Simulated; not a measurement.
A made-up structure of C3HSi, doublet:

```
5
angstrom
C -0.3202 -0.1378 1.2078
Si -1.3802 0.9179 0.0332
C 0.2265 0.1169 -0.1656
C 1.3407 -0.3090 -0.3733
H 2.3183 -0.7000 -0.5436
```

It is relaxed with PBE-D4/def2-SVP and then PBE0-D4/def2-TZVP. Atoms count as bonded within 1.22 times the sum of their covalent radii (H–H: 0.88 Å). The end point is not checked to be a true minimum.

Problem. Does its bonding change? (A judgement: the text doesn't fix the answer.)

Solution. By the calculation: Yes. Formed: none; broken: Si2–C3.

Where it ends: The first stage lowers the energy by 2.85 eV in 12 steps. It ends as C₃HSi ([CH][C][C][Si]):
C1  (-0.611, 0.382, 0.333)
Si2  (-2.134, 0.969, 0.771)
C3  (0.585, -0.079, -0.011)
C4  (1.693, -0.507, -0.330)
H5  (2.652, -0.876, -0.605)
(Å)

Labels in which every atom is bracketed show which atoms are joined, not bond orders.

For scale, one of the runs: PBE0-D4/def2-TZVP relaxation, 136 basis functions, launched by `dft run in.yaml --threads 2 --pin off --events-out ev --progress --plain --max-ram 4352MiB`. The run took about 7.8 min on 2 CPU threads of an Arm Neoverse V1 (shared host).
